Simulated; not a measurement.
`C[SiH2]CF` + `C=C([SiH3])CF` → `C[SiH]([SiH3])CF` + `C=CCF`  (formal exchange of groups at the Si–H bond)

Calculated with an electronic-structure code (gas phase, PBE0-D4/def2-TZVP geometries, no zero-point term in ΔE). CCSD(T)/CBS is the MP2 limit (def2-TZVPP, def2-QZVPP) plus CCSD(T) − MP2 in def2-TZVPP, frozen cores. This one scheme is used for every species. Each species was taken in one conformer, which may not be the lowest.

```tsv
level	ΔE (kcal/mol)
HF/def2-TZVPP	0.9
SCS-MP2/def2-TZVPP	1.5
```

(1) What does CCSD(T)/CBS give? (Estimate.)

Largest T1 diagnostic among the species: 0.012.

Answers

(1) The calculation gave: -0.2 kcal/mol. The listed levels differ from it by 1.1, 1.7 kcal/mol.

CCSD(T)/CBS has its own doubt, a few kJ/mol and more with outer-core shells, so smaller differences from it don't rank the levels.

Wall times of runs on species here: CCSD(T)/def2-TZVPP single point (4 runs), 2.1 s to 8.8 min each. They ran on 2 to 4 threads of various AMD EPYC and Arm Neoverse processors, plus one NVIDIA H100 GPU for one of the runs. Shared hosts and GPUs; development build.
